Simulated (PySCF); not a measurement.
Precursor series Y CH3-Br. All species are isolated molecules in the gas phase. One relaxed conformer stands for each flexible species; it need not be the lowest.

Method: PySCF 2.14.0 with B3LYP-D3(BJ)/def2-TZVP // PBE-D3(BJ)/def2-SVP. All candidates: neutral, multiplicity 1. B3LYP has the VWN-RPA correlation part, as in Gaussian. 

```json
{
  "dipole_moment": "3.16 D",
  "HOMO–LUMO gap": "4.26 eV",
  "HOMO": "-7.18 eV"
}
```

Problem. Name which member has these values.
A. [Y(CH3)(Br)2]
B. [Y(Br)3]
C. [Y(CH3)3]

Solution. A, [Y(CH3)(Br)2]. The others give [Y(CH3)3]: 4.77 D, 4.05 eV, -6.13 eV; [Y(Br)3]: 0.00 D, 4.90 eV, -8.23 eV
